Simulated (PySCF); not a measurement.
# Ionisation energy of Fm by level of theory

Fm [Rn] 5f12 7s2 (high-spin determinant) → Fm⁺ [Rn] 5f12 7s1 (high-spin determinant), as a difference of total energies. Computed with PySCF 2.14 in cc-pVTZ-X2C, with scalar relativity by spin-free X2C-1e. Correlated levels: valence: [Xe] 4f14 5d10 frozen; valence and next inner shell: [Kr] 4d10 4f14 frozen. The calculations carry no spin-orbit coupling.

```csv
method,ionisation energy (eV)
UHF,5.246
LDA,6.714
PBE,6.446
PBE0,6.278
r2SCAN,6.196
MP2 (valence),6.474
SCS-MP2 (valence),6.440
MP2 (valence and next inner shell),6.506
SCS-MP2 (valence and next inner shell),6.460
```

Problem. How much does correlation contribute at MP2 (valence and next inner shell)?

Solution. 6.506 − (5.246) = 1.260 eV, measured against UHF.

One determinant can mix LS terms or lose the atom's symmetry, so its energy needn't be that of a pure term.

For comparison: 6.5 ± 0.07 eV (semi-empirical (NIST evaluation); NIST Atomic Spectra Database, ionization energies).
